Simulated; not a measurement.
Rg, 111 electrons, occupied as [Rn] 5f14 6d10 7s1 (a chosen configuration; the ground configuration is not known). Calculated with a radial shooting solver on a logarithmic mesh with Libxc functionals: Dirac Kohn-Sham, BLYP, spin-unpolarised, spherical densities, finite nucleus; Fermi nuclear charge, rms radius 6.05 fm (estimated from 0.836 A^(1/3) + 0.57 fm).

Normalised radial functions P(r) = r R(r) (large component), r in bohr:

| r | 5f7/2 | 6p3/2 | 6d3/2 |
|---|---|---|---|
| 0.000616 | 0.0000 | 0.0012 | 0.0000 |
| 0.0007229 | 0.0000 | 0.0017 | 0.0000 |
| 0.0008416 | 0.0000 | 0.0022 | 0.0001 |
| 0.0009876 | 0.0000 | 0.0029 | 0.0001 |
| 0.00115 | 0.0000 | 0.0038 | 0.0001 |
| 0.001349 | 0.0000 | 0.0050 | 0.0002 |
| 0.001571 | 0.0000 | 0.0065 | 0.0002 |
| 0.001843 | 0.0000 | 0.0086 | 0.0003 |
| 0.002146 | 0.0000 | 0.0111 | 0.0004 |
| 0.002518 | 0.0000 | 0.0146 | 0.0006 |
| 0.002932 | 0.0000 | 0.0188 | 0.0008 |
| 0.00344 | 0.0000 | 0.0245 | 0.0011 |
| 0.004005 | 0.0000 | 0.0313 | 0.0016 |
| 0.0047 | 0.0000 | 0.0402 | 0.0022 |
| 0.005471 | 0.0000 | 0.0507 | 0.0031 |
| 0.006421 | 0.0001 | 0.0642 | 0.0044 |
| 0.007475 | 0.0002 | 0.0796 | 0.0062 |
| 0.008772 | 0.0003 | 0.0985 | 0.0088 |
| 0.01021 | 0.0005 | 0.1190 | 0.0123 |
| 0.01198 | 0.0009 | 0.1427 | 0.0174 |
| 0.01406 | 0.0016 | 0.1674 | 0.0245 |
| 0.01637 | 0.0027 | 0.1898 | 0.0335 |
| 0.01921 | 0.0047 | 0.2095 | 0.0461 |
| 0.02237 | 0.0078 | 0.2207 | 0.0616 |
| 0.02625 | 0.0133 | 0.2195 | 0.0820 |
| 0.03056 | 0.0217 | 0.2011 | 0.1054 |
| 0.03586 | 0.0357 | 0.1585 | 0.1332 |
| 0.04174 | 0.0561 | 0.0937 | 0.1609 |
| 0.04899 | 0.0882 | 0.0020 | 0.1877 |
| 0.05703 | 0.1321 | -0.0993 | 0.2054 |
| 0.06692 | 0.1961 | -0.2032 | 0.2084 |
| 0.07791 | 0.2758 | -0.2760 | 0.1888 |
| 0.09143 | 0.3790 | -0.2971 | 0.1378 |
| 0.1064 | 0.4898 | -0.2432 | 0.0589 |
| 0.1249 | 0.6062 | -0.1046 | -0.0489 |
| 0.1454 | 0.6955 | 0.0819 | -0.1575 |
| 0.1706 | 0.7374 | 0.2793 | -0.2490 |
| 0.1986 | 0.6975 | 0.3966 | -0.2831 |
| 0.2331 | 0.5461 | 0.3784 | -0.2374 |
| 0.2714 | 0.2915 | 0.2045 | -0.1121 |
| 0.3185 | -0.0731 | -0.0973 | 0.0793 |
| 0.3737 | -0.4858 | -0.4057 | 0.2743 |
| 0.4351 | -0.8549 | -0.5744 | 0.3966 |
| 0.5106 | -1.1462 | -0.5223 | 0.4021 |
| 0.5944 | -1.2831 | -0.2465 | 0.2725 |
| 0.6975 | -1.2692 | 0.1931 | 0.0223 |
| 0.812 | -1.1322 | 0.6190 | -0.2647 |
| 0.9529 | -0.9096 | 0.9439 | -0.5465 |
| 1.109 | -0.6756 | 1.0685 | -0.7413 |
| 1.302 | -0.4500 | 1.0102 | -0.8413 |
| 1.516 | -0.2797 | 0.8313 | -0.8387 |
| 1.779 | -0.1536 | 0.5930 | -0.7576 |
| 2.07 | -0.0787 | 0.3814 | -0.6365 |
| 2.43 | -0.0347 | 0.2108 | -0.4934 |
| 2.829 | -0.0141 | 0.1055 | -0.3635 |
| 3.319 | -0.0047 | 0.0439 | -0.2465 |
| 3.864 | -0.0014 | 0.0163 | -0.1596 |
| 4.535 | -0.0003 | 0.0048 | -0.0934 |
| 5.279 | -0.0001 | 0.0012 | -0.0515 |
| 6.195 | 0.0000 | 0.0002 | -0.0248 |
| 7.212 | 0.0000 | 0.0000 | -0.0110 |
| 8.464 | 0.0000 | 0.0000 | -0.0041 |

5f7/2: eigenvalue -59.494 eV, 1 radial node at r = 0.309 bohr, <r> = 0.741 bohr, 90 % of the charge inside 1.12 bohr. 6p3/2: eigenvalue -48.044 eV, 4 radial nodes at r = 0.0491, 0.136, 0.304, 0.653 bohr, <r> = 1.27 bohr, 90 % of the charge inside 1.82 bohr. 6d3/2: eigenvalue -8.050 eV, 3 radial nodes at r = 0.117, 0.299, 0.706 bohr, <r> = 1.76 bohr, 90 % of the charge inside 2.71 bohr.

The run behind this took 0.23 s of wall time on one thread (processor not recorded).
